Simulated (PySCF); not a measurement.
# Distorted geometries of Ce(OCH3)3

Ce(OCH3)3 (singlet in the valence; each metal's 4f electrons, 1 of them, lie in its core potential, out of spins and levels). PySCF 2.14.0, RKS PBE, Ce lcecp-1-SVP with ECP47, O def2-SVP, C def2-SVP, H def2-SVP; non-relativistic Hamiltonian with scalar-relativistic core potentials where named; density fitting; no spin-orbit coupling. Relaxed geometry:

```xyz
16

Ce    0.0000    0.0000    1.1655
O     2.0670    0.0185    0.5340
C     3.3043    0.0059   -0.1018
H     3.3652    0.7614   -0.9226
H     4.1372    0.2375    0.6069
H     3.5371   -0.9882   -0.5568
O    -1.0495    1.7808    0.5340
C    -1.6573    2.8587   -0.1018
H    -2.3420    2.5337   -0.9226
H    -2.2743    3.4642    0.6069
H    -0.9127    3.5573   -0.5568
O    -1.0175   -1.7993    0.5340
C    -1.6470   -2.8646   -0.1018
H    -1.0232   -3.2950   -0.9226
H    -1.8629   -3.7017    0.6069
H    -2.6243   -2.5691   -0.5568
```

**Question.** Order these distorted geometries by energy above the relaxed one, lowest first.
A.
```xyz
16

Ce   -0.0400   -0.0799    1.1997
O     2.0532    0.0345    0.5615
C     3.2802    0.0648   -0.1343
H     3.4099    0.8710   -0.9008
H     4.1279    0.1630    0.5654
H     3.4929   -1.0561   -0.4936
O    -1.0746    1.8128    0.4565
C    -1.6376    2.9353   -0.1416
H    -2.2979    2.5086   -0.8666
H    -2.3324    3.4889    0.6928
H    -0.7963    3.5169   -0.4950
O    -0.9949   -1.9003    0.5065
C    -1.6129   -2.8609   -0.1270
H    -1.0329   -3.2662   -0.9557
H    -1.9503   -3.6516    0.5990
H    -2.5942   -2.5807   -0.6223
```
B.
```xyz
16

Ce   -0.0027   -0.1064    1.2043
O     2.0346   -0.0411    0.5515
C     3.2976    0.1101   -0.0540
H     3.3968    0.6770   -0.9752
H     4.1375    0.2400    0.6034
H     3.5991   -0.8996   -0.5709
O    -1.1231    1.7668    0.5392
C    -1.5590    2.9241   -0.0368
H    -2.3065    2.5535   -1.0186
H    -2.2098    3.4732    0.6737
H    -0.9472    3.4722   -0.5422
O    -1.0570   -1.7294    0.4447
C    -1.6824   -2.8001    0.0011
H    -1.0709   -3.2668   -0.9682
H    -1.7874   -3.6972    0.6370
H    -2.7195   -2.6765   -0.6446
```
C.
```xyz
16

Ce   -0.0379    0.0157    1.1253
O     2.0840    0.0036    0.5591
C     3.3268    0.0110   -0.0774
H     3.3731    0.7629   -0.8995
H     4.0859    0.2541    0.6417
H     3.5535   -1.0064   -0.5462
O    -1.1008    1.7355    0.5069
C    -1.6378    2.8851   -0.1023
H    -2.3136    2.5475   -0.9600
H    -2.2632    3.4777    0.6044
H    -0.9056    3.5447   -0.5489
O    -1.0518   -1.8283    0.5657
C    -1.6317   -2.8333   -0.0545
H    -1.0076   -3.2951   -0.9673
H    -1.8430   -3.7269    0.5813
H    -2.6302   -2.5480   -0.5839
```

**Answer.** C (0.34 eV), A (0.98 eV), B (2.02 eV).

**Question.** Which forces (eV/Å) act in the one that lies 2.02 eV up?

**Answer.** 
```
Ce  -0.21  2.70  0.08
O    1.09  0.68 -0.35
C   -0.72 -3.66 -1.29
H   -0.47  1.52 -0.27
H    0.70  0.77  1.07
H   -0.34  0.62  0.80
O    1.75 -1.47  1.05
C   -7.18 -5.58  0.60
H    1.06  1.19  2.07
H   -0.05  0.50 -0.17
H    5.15  4.20 -3.05
O   -0.23  0.47  0.94
C   -1.10 -2.85 -5.79
H   -0.82  0.56  1.77
H   -0.14  0.09  0.72
H    1.51  0.28  1.82
```
Forces carry noise of the integration grid, about 0.01 to 0.03 eV/Å.

No frequency check is given that shows the relaxed geometry to be a minimum, and it was reached by following one of several unstable modes of a saddle point. An lcecp potential fixes the number of 4f electrons, so in runs with it no electron can move into or out of that shell.

Run times: 4 timed runs behind this (inputs of 16 atoms) needed 9.2 s to 4.3 min of wall time each, on 4 threads of Intel Xeon Platinum 8375C (Ice Lake). The hosts were shared, so the times are rough.
